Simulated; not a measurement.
The numbers below are computed, except where a source is named.
Species: Fr LII. Configuration: [Kr].

Level of theory: Dirac Kohn-Sham, PBE, spin-unpolarised, spherical densities, finite nucleus; Fermi nuclear charge, rms radius 5.6951 fm (a radial shooting solver on a logarithmic mesh with Libxc functionals).

Energy parts (eV):
part                       energy
total                  -609654.26
kinetic                 735491.96
electron-nucleus      -1453100.69
Hartree                 116769.79
exchange-correlation     -8815.32

Orbitals (lengths in bohr, moments of r in powers of bohr):
orbital  occ.  eigenvalue (eV)      <r>
1s1/2       2        -103814.5  0.01481
2s1/2       2        -21185.58  0.06143
2p1/2       2        -20509.59  0.05006
2p3/2       4        -17596.47  0.05958
3s1/2       2        -7156.844   0.1577
3p1/2       2        -6856.400   0.1484
3p3/2       4        -6172.927   0.1647
3d3/2       4        -5697.292   0.1421
3d5/2       6        -5553.154   0.1470
4s1/2       2        -3379.349   0.3167
4p1/2       2        -3246.565   0.3118
4p3/2       4        -3020.057   0.3354

The highest occupied level is 4p3/2 at -3020.1 eV. Summed over all electrons, <r^2> = 1.470 bohr^2, which gives a Langevin (diamagnetic) susceptibility term of -1.16 x 10^-6 cm^3/mol. For comparison, the ionisation energy in NIST's Atomic Spectra Database is 3049 eV (theoretical). In exact Kohn-Sham theory the highest level is minus the ionisation energy, but local and semilocal functionals leave it too shallow, through self-interaction and a potential that decays too fast; potentials with the right tail come closer. The electron density at the nucleus is 4.092e+06 e/bohr^3.

Cost: the run behind this took 0.09 s of wall time on one thread (processor not recorded).
